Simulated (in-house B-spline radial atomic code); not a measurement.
**Ac⁺: [Kr] 4d10 4f14 5s2 5p5 5d10 5g1 6s2 6p6 7s2 (an excited or competing configuration)**

Computed with a radial B-spline atomic code at the basis-set limit: Dirac-Hartree-Fock, average of configuration, Fermi nucleus of rms radius 5.66974 fm.

Z_r = [3n² - l(l+1)]/(2<r>); Z_e = n√(-2ε); the last column is Slater's effective charge. Values are occupation-weighted means over j. An effective charge above Z reflects the relativistic contraction of the inner shells.

```tsv
shell	electrons	ε (eV)	<r> (bohr)	Z_r	Z_e	Slater
1s	2	-107550	0.01433	104.66	88.91	88.70
2s	2	-20039	0.05943	100.96	76.76	84.85
2p	6	-17105	0.05492	91.05	70.91	84.85
3s	2	-5098.5	0.1544	87.42	58.07	77.75
3p	6	-4251.6	0.1573	79.49	53.03	77.75
3d	10	-3358.8	0.1443	72.75	47.14	67.85
4s	2	-1331.6	0.3372	71.16	39.57	61.25
4p	6	-1046.2	0.3597	63.94	35.08	61.25
4d	10	-709.56	0.376	55.85	28.89	49.85
4f	14	-360.94	0.3778	47.65	20.60	38.45
5s	2	-316.43	0.7153	52.43	24.11	31.70
5p	5	-227.71	0.8029	45.46	20.45	31.70
5d	10	-114.94	0.9481	36.39	14.53	18.85
6s	2	-68.877	1.567	34.46	13.50	11.25
6p	6	-42.798	1.855	28.58	10.64	11.25
7s	2	-15.772	3.627	20.26	7.54	3.85
5g	1	-2.1823	13.66	2.01	2.00	-
```

The least bound orbital is 5g7/2 at -2.182 eV, and it is also the most diffuse (<r> = 13.66 bohr). The part-filled 5p shell lies below the filled 7s shell in orbital energy.

Spin-orbit splittings of the orbital energies (j = l + 1/2 above j = l - 1/2 when positive): 2p 3254 eV, 3p 751.2 eV, 3d 153.7 eV, 4p 195 eV, 4d 36.44 eV, 4f 9.064 eV, 5p 44.1 eV, 5d 6.731 eV, 6p 8.474 eV, 5g -3.025e-05 eV.

For the 1s electron the small component carries 11.8 % of the norm, the zero-frequency Breit interaction raises the level by 455 eV, self-energy by 306.4 eV, and vacuum polarisation lowers it by 72.86 eV.

Time and hardware: the calculation behind this took 5.3 s (wall time) on one thread (processor not recorded).
